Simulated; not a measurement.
A set of 12 reactions (ligand exchange), with CCSD(T)/CBS values in kJ/mol:

```tsv
reaction	ΔE
`FBF` + `[AsH3]` → `FB[AsH2]` + H–F	145.8
`B[SiH2]/C=C/O` + `OB[SiH3]` → `BOB[SiH3]` + `O/C=C/[SiH3]`	-141.9
`BN[SiH2][SiH3]` + `CC(O)[SeH]` → `B[Se]C(C)O` + `N[SiH2][SiH3]`	27.4
`C=[C]([AlH2])S` + `C/N=C/[SeH]` → `C/N=C\[Se][AlH2]` + `C=CS`	-105.7
`[NH2][Sn][F]` + H₂S → `[F][Sn][SH]` + NH₃	-54.1
`C[SiH](Cl)[NH][AlH2]` + H–F → `C[SiH](F)Cl` + `[NH2][AlH2]`	-71.4
`N#[C][GeH2][SH]` + PH₃ → `[PH2][GeH2][SH]` + `C#N`	-7.0
`B[SiH](O)[SiH3]` + CH₃OH → `CO[SiH](O)[SiH3]` + BH₃	-125.1
`[AlH2][O][AlH2]` + `CC(C)N` → `CC(C)[NH][AlH2]` + `[OH][AlH2]`	64.0
`F[SiH](F)[NH][GeH3]` + `O[SiH2]O` → `O[SiH2]O[SiH](F)F` + `[NH2][GeH3]`	-48.5
`N[Si](N)(O)[SiH3]` + `[SiH3]S[SiH2]S` → `[SiH3]S[SiH2]S[SiH3]` + `N[SiH](N)O`	-80.2
`C[SiH2]C[SiH2]O` + `[SH][Ti]([Cl])([Cl])[Cl]` → `C[SiH2][S][Ti]([Cl])([Cl])[Cl]` + `C[SiH2]O`	-80.3
```

Program: an electronic-structure code. Geometries: PBE0-D4/def2-TZVP. ΔE: electronic, gas phase. CCSD(T)/CBS is the MP2 limit (def2-TZVPP, def2-QZVPP) plus CCSD(T) − MP2 in def2-TZVPP, frozen cores. This one scheme is used for every species. Double bonds are as drawn, so ΔE can hold a change between cis and trans. Functionals use def2-TZVPP. B3LYP here is the variant with VWN-RPA as its local correlation; programs differ in this. Elements past krypton have def2 core potentials. For As, Ge, Se, Sn, Ti outer-core shells are correlated without core-valence functions, which leaves a few kJ/mol of doubt a bond. Scalar relativity is left out up to krypton. One conformer a species, not always the lowest.

**Question.** Give the mean, mean absolute and largest difference (level minus CCSD(T)/CBS, kJ/mol) for: PBE0-D4, B3LYP-D4, ωB97M-V, PBE, r2SCAN, HF/def2-TZVPP, MP2/def2-TZVPP, SCS-MP2/def2-TZVPP, CCSD/def2-TZVPP, CCSD(T)/def2-TZVPP, HF/def2-QZVPP, MP2/def2-QZVPP, MP2/CBS(def2), CCSD/CBS(def2). (Best estimate.)

**Answer.** The program gave:
```
             level  mean  mean absolute  largest
           PBE0-D4   3.6            6.8     30.3
          B3LYP-D4   0.4            4.0     11.1
           ωB97M-V   2.5            4.3     10.8
               PBE   5.9           11.4     42.0
            r2SCAN   2.5            6.5     25.6
     HF/def2-TZVPP  -3.8           19.9    -88.0
    MP2/def2-TZVPP   0.1            4.2    -10.0
SCS-MP2/def2-TZVPP   0.2            5.8    -12.0
   CCSD/def2-TZVPP   2.2            5.8    -13.3
CCSD(T)/def2-TZVPP   2.5            2.7      6.1
     HF/def2-QZVPP  -3.8           20.9    -89.4
    MP2/def2-QZVPP  -1.3            3.8    -10.8
     MP2/CBS(def2)  -2.4            4.7    -12.3
    CCSD/CBS(def2)  -0.2            3.1    -13.2
```

The largest T1 diagnostic in the set is 0.026, for `[SH][Ti]([Cl])([Cl])[Cl]` (customary mark 0.02).

CCSD(T)/CBS is a level of theory with its own doubt, and the functionals carry their triple-zeta basis error, so these figures describe this set and don't rank the functionals.

Wall-clock times of runs on species here (2 to 15 atoms): PBE0-D4/def2-TZVPP single point (47 runs), 0.15 to 8.6 s each on 2 to 4 threads, plus one NVIDIA H100 GPU for 4 of the runs; wB97M-V/def2-TZVPP single point (47 runs), 0.55 to 27 s each on 2 to 4 threads, plus one NVIDIA H100 GPU for 4 of the runs; PBE0-D4/def2-TZVP relaxation (47 runs), 0.6 s to 4 min each on 2 to 4 threads, plus one NVIDIA H100 GPU for 4 of the runs; PBE0-D4/def2-TZVP vibrational analysis (34 runs), 1.2 s to 4.3 min each on 2 to 4 threads, plus one NVIDIA H100 GPU for one of the runs. They ran on various AMD EPYC, Arm Neoverse and Intel Xeon processors (where recorded). Some hosts and some GPUs were shared, so the times are rough. The program was a development build.
